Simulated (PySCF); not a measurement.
# Correlation energy of Pu⁷⁶⁺ (plutonium, charge +76)

Starting occupation: [Ar]. All numbers are calculated (PySCF 2.14, X2C-1e with screened-nucleus spin-orbit coupling, Gaussian nucleus, in an uncontracted even-tempered set (17 s from 10 bohr⁻², ratio 2.6; 15 p from 14 bohr⁻², ratio 2.6; 5 d from 14 bohr⁻², ratio 2.8; 3 f from 210 bohr⁻², ratio 2.8)). Frozen: [Ne]; 8 electrons correlated; the 60 highest virtual spinors left out.

MP2 pair energies summed by pair of shells (mhartree):

```csv
pair,energy,share (%)
3p3/2-3p3/2,-211.40,45.6
3p1/2-3p3/2,-154.93,33.4
3p1/2-3p1/2,-38.18,8.2
3p3/2-3s1/2,-27.31,5.9
3p1/2-3s1/2,-16.48,3.6
3s1/2-3s1/2,-15.03,3.2
```

Total MP2 correlation energy: -463.34 mhartree.

The virtual space was cut to 54 spinors, which keep -446.97 of the -463.34 mhartree of MP2 correlation.

| level | correlation energy (mhartree) |
| --- | --- |
| CCSD | -479.53 |
| (T) | -0.83 |
| CCSD(T) | -480.36 |

Diagnostics: T1 = 9.0e-05, largest double amplitude 0.027.

Cost of the coupled-cluster step: roughly 19 core-seconds, for 8 occupied and 54 virtual spinors.

The coupled-cluster values are those of the cut space; adding the MP2 remainder, -16.37 mhartree, estimates the full space.

At this charge the one-electron X2C treatment keeps the bare 1/r₁₂, with no two-electron picture change or Breit term. The effect here is smaller than on the frozen 1s shell.
